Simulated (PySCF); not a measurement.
PySCF 2.14 output of an unrestricted BLYP calculation on a single atom or ion in cc-pVDZ-X2C, with the spin-free X2C one-electron Hamiltonian (Gaussian nucleus):

```
SCF conv_tol = 1e-09
number electrons alpha = 52  beta = 43
    A. D. Becke.,  Phys. Rev. A 38, 3098 (1988)
    C. Lee, W. Yang, and R. G. Parr.,  Phys. Rev. B 37, 785 (1988)
    B. Miehlich, A. Savin, H. Stoll, and H. Preuss.,  Chem. Phys. Lett. 157, 200 (1989)
cycle= 1 E= -30395.2141887512  delta_E= 0.138  |g|= 0.652  |ddm|= 0.963
cycle= 2 E= -30394.8253768449  delta_E= 0.389  |g|= 1.46  |ddm|= 1.68
cycle= 3 E= -30395.3387369947  delta_E= -0.513  |g|= 0.31  |ddm|= 1.03
cycle= 4 E= -30395.3755501992  delta_E= -0.0368  |g|= 0.0218  |ddm|= 0.439
cycle= 5 E= -30395.3758243049  delta_E= -0.000274  |g|= 0.00529  |ddm|= 0.0434
cycle= 6 E= -30395.3758294226  delta_E= -5.12e-06  |g|= 0.00138  |ddm|= 0.00574
cycle= 7 E= -30395.3758303216  delta_E= -8.99e-07  |g|= 5.81e-05  |ddm|= 0.0021
cycle= 8 E= -30395.3758303239  delta_E= -2.3e-09  |g|= 2.42e-06  |ddm|= 0.00015
cycle= 9 E= -30395.3758303239  delta_E= 2.91e-11  |g|= 1.27e-07  |ddm|= 2.83e-06
converged SCF energy = -30395.3758303239  <S^2> = 24.752955  2S+1 = 10.000591
```

The run itself started from symmetry-adapted Hartree-Fock orbitals and held the occupation by maximum overlap, on a logarithmic radial grid, so the iterations belong to that start.

Problem. Which element, charge and spin multiplicity is this?

Solution. Am (americium, neutral), multiplicity 10; the state was [Rn] 5f7 6d2, high-spin 10F determinant (an excited configuration).

Spin-orbit coupling, absent here, splits the open shell strongly.
